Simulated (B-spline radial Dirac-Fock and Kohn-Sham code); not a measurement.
# Scattering functions of Cm⁷²⁺

System: Cm⁷²⁺, configuration 1s2 2s2 2p6 3s2 3p6 3d6.

Method: Dirac-Fock orbitals of the configuration average with a finite nucleus. Computed with a radial atomic solver. f₀ is the Fourier transform of the spherical electron density, S the Waller-Hartree incoherent function, and s = sin θ/λ.

```
s (Å⁻¹)      f₀       S
      0  24.000   0.000
   0.05  23.994   0.005
   0.06  23.992   0.007
   0.08  23.986   0.013
    0.1  23.978   0.020
   0.12  23.968   0.029
   0.15  23.950   0.046
   0.18  23.928   0.066
   0.23  23.883   0.108
   0.28  23.826   0.159
   0.35  23.730   0.248
   0.43  23.594   0.372
   0.53  23.386   0.560
   0.65  23.085   0.832
   0.81  22.601   1.266
      1  21.914   1.873
   1.23  20.944   2.717
   1.53  19.507   3.938
   1.88  17.685   5.444
   2.33  15.298   7.360
   2.88  12.595   9.503
   3.56   9.889  11.731
   4.39   7.650  13.859
```

f₀ starts at the number of electrons, 24, and has fallen to half at s ≈ 3.03 Å⁻¹. The sum of ⟨r²⟩ over the electrons is 0.3019 bohr².
